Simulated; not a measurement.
All-electron atom: the plutonium ion Pu2+ in [Xe] 4f14 5d10 5f6 6s1 6p6 7p1 (not the ground configuration).

All-electron calculation, Dirac Kohn-Sham, PBE, spin-unpolarised, spherical densities, point nucleus; open shells fill j = l - 1/2 first. Program: a radial shooting solver on a logarithmic mesh with Libxc functionals.

Energy parts (eV):
total: -807893.45
kinetic: 1004004.97
electron-nucleus: -2097115.67
Hartree: 298765.63
exchange-correlation: -13548.38

Orbitals (lengths in bohr, moments of r in powers of bohr; r(90%) holds 90 % of the orbital's charge):
[
 {"orbital": "1s1/2", "occ.": "2", "eigenvalue (eV)": "-122122.4", "<r^4>": "1.739e-07", "r(90%)": "0.0245", "<r^2>": "0.0002456"},
 {"orbital": "2s1/2", "occ.": "2", "eigenvalue (eV)": "-23007.12", "<r^4>": "0.00002336", "r(90%)": "0.0866", "<r^2>": "0.003608"},
 {"orbital": "2p1/2", "occ.": "2", "eigenvalue (eV)": "-22192.95", "<r^4>": "0.00001330", "r(90%)": "0.0749", "<r^2>": "0.002476"},
 {"orbital": "2p3/2", "occ.": "4", "eigenvalue (eV)": "-17927.79", "<r^4>": "0.00002606", "r(90%)": "0.0889", "<r^2>": "0.003639"},
 {"orbital": "3s1/2", "occ.": "2", "eigenvalue (eV)": "-5859.975", "<r^4>": "0.0008303", "r(90%)": "0.210", "<r^2>": "0.02336"},
 {"orbital": "3p1/2", "occ.": "2", "eigenvalue (eV)": "-5491.445", "<r^4>": "0.0007024", "r(90%)": "0.202", "<r^2>": "0.02096"},
 {"orbital": "3p3/2", "occ.": "4", "eigenvalue (eV)": "-4503.005", "<r^4>": "0.001146", "r(90%)": "0.229", "<r^2>": "0.02705"},
 {"orbital": "3d3/2", "occ.": "4", "eigenvalue (eV)": "-3927.572", "<r^4>": "0.0007213", "r(90%)": "0.204", "<r^2>": "0.02024"},
 {"orbital": "3d5/2", "occ.": "6", "eigenvalue (eV)": "-3729.631", "<r^4>": "0.0008287", "r(90%)": "0.211", "<r^2>": "0.02186"},
 {"orbital": "4s1/2", "occ.": "2", "eigenvalue (eV)": "-1524.444", "<r^4>": "0.01667", "r(90%)": "0.442", "<r^2>": "0.1079"},
 {"orbital": "4p1/2", "occ.": "2", "eigenvalue (eV)": "-1357.622", "<r^4>": "0.01691", "r(90%)": "0.445", "<r^2>": "0.1074"},
 {"orbital": "4p3/2", "occ.": "4", "eigenvalue (eV)": "-1097.130", "<r^4>": "0.02630", "r(90%)": "0.497", "<r^2>": "0.1344"},
 {"orbital": "4d3/2", "occ.": "4", "eigenvalue (eV)": "-833.9723", "<r^4>": "0.02726", "r(90%)": "0.503", "<r^2>": "0.1330"},
 {"orbital": "4d5/2", "occ.": "6", "eigenvalue (eV)": "-786.4365", "<r^4>": "0.03075", "r(90%)": "0.518", "<r^2>": "0.1415"},
 {"orbital": "4f5/2", "occ.": "6", "eigenvalue (eV)": "-440.2209", "<r^4>": "0.03160", "r(90%)": "0.523", "<r^2>": "0.1335"},
 {"orbital": "4f7/2", "occ.": "8", "eigenvalue (eV)": "-427.6037", "<r^4>": "0.03349", "r(90%)": "0.530", "<r^2>": "0.1376"},
 {"orbital": "5s1/2", "occ.": "2", "eigenvalue (eV)": "-354.5193", "<r^4>": "0.2938", "r(90%)": "0.903", "<r^2>": "0.4579"},
 {"orbital": "5p1/2", "occ.": "2", "eigenvalue (eV)": "-288.8372", "<r^4>": "0.3503", "r(90%)": "0.945", "<r^2>": "0.4957"},
 {"orbital": "5p3/2", "occ.": "4", "eigenvalue (eV)": "-225.6865", "<r^4>": "0.5511", "r(90%)": "1.06", "<r^2>": "0.6212"},
 {"orbital": "5d3/2", "occ.": "4", "eigenvalue (eV)": "-130.0108", "<r^4>": "0.9172", "r(90%)": "1.21", "<r^2>": "0.7795"},
 {"orbital": "5d5/2", "occ.": "6", "eigenvalue (eV)": "-120.6341", "<r^4>": "1.050", "r(90%)": "1.25", "<r^2>": "0.8332"},
 {"orbital": "6s1/2", "occ.": "1", "eigenvalue (eV)": "-67.4205", "<r^4>": "6.988", "r(90%)": "2.00", "<r^2>": "2.212"},
 {"orbital": "6p1/2", "occ.": "2", "eigenvalue (eV)": "-48.2369", "<r^4>": "11.11", "r(90%)": "2.25", "<r^2>": "2.750"},
 {"orbital": "6p3/2", "occ.": "4", "eigenvalue (eV)": "-37.8104", "<r^4>": "19.23", "r(90%)": "2.58", "<r^2>": "3.608"},
 {"orbital": "5f5/2", "occ.": "6", "eigenvalue (eV)": "-20.9345", "<r^4>": "9.119", "r(90%)": "2.10", "<r^2>": "2.088"},
 {"orbital": "5f7/2", "occ.": "0", "eigenvalue (eV)": "-19.8421", "<r^4>": "10.36", "r(90%)": "2.17", "<r^2>": "2.212"},
 {"orbital": "7p1/2", "occ.": "1", "eigenvalue (eV)": "-12.5644", "<r^4>": "429.7", "r(90%)": "5.62", "<r^2>": "17.36"},
 {"orbital": "7p3/2", "occ.": "0", "eigenvalue (eV)": "-11.0497", "<r^4>": "653.2", "r(90%)": "6.24", "<r^2>": "21.54"}
]

The highest occupied level is 7p1/2 at -12.564 eV. The configuration is held as typed, so some empty levels lie below it. The density falls to 0.001 e/bohr^3 at r = 4.60 bohr. Summed over all electrons, <r^2> = 69.22 bohr^2, which gives a Langevin (diamagnetic) susceptibility term of -54.8 x 10^-6 cm^3/mol.

The calculation behind this took 0.31 s on one thread (processor not recorded).
